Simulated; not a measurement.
One start relaxed at several levels (unnamed code in def2-TZVP; the program runs unrestricted): [TiO]+, multiplicity 4.

```xyz
2

Ti    -0.0128     0.0013    -1.0298
O      0.0128    -0.0013     1.0298
```
Charge +1, spin multiplicity 4.

Bonds are judged by distance (1.2 times the sum of covalent radii, 1.32 for bridging hydrogen, 1.5 where pieces are held stiffly; atoms across a flat four-ring of two O, N, S or halogen bridges, and doubly bridged s-block atoms, are not joined).

The multiplicity alone is fixed; the levels may sit in different spatial states.

```tsv
level	first stationary point	lowering from it (kcal/mol)	final structure	point group	O–Ti bonds (Å)	lowest mode (cm⁻¹)	rough cost (core-s, shared machine)
PBE	minimum	0.0	same bonds	C∞v	1.823	646	100
r2SCAN	minimum	0.0	same bonds	C∞v	1.845	673	300
B3LYP (VWN5)	minimum	0.0	same bonds	C∞v	1.856	696	90
PBE0	minimum	0.0	same bonds	C∞v	___	___	90
```

Task: Estimate the withheld PBE0 entries.

Result: 
- PBE0, O–Ti bonds (Å): 1.842
- PBE0, lowest mode (cm⁻¹): 712

PBE: At this level the state lies 83.9 kcal/mol above the end found at multiplicity 2.
PBE, B3LYP (VWN5), PBE0: At the end point <S²> = 3.75.
r2SCAN: At this level the state lies 75.3 kcal/mol above the end found at multiplicity 2.
r2SCAN: At the end point <S²> = 3.76.
B3LYP (VWN5): At this level the state lies 70.3 kcal/mol above the end found at multiplicity 2.
PBE0: At this level the state lies 69.5 kcal/mol above the end found at multiplicity 2.
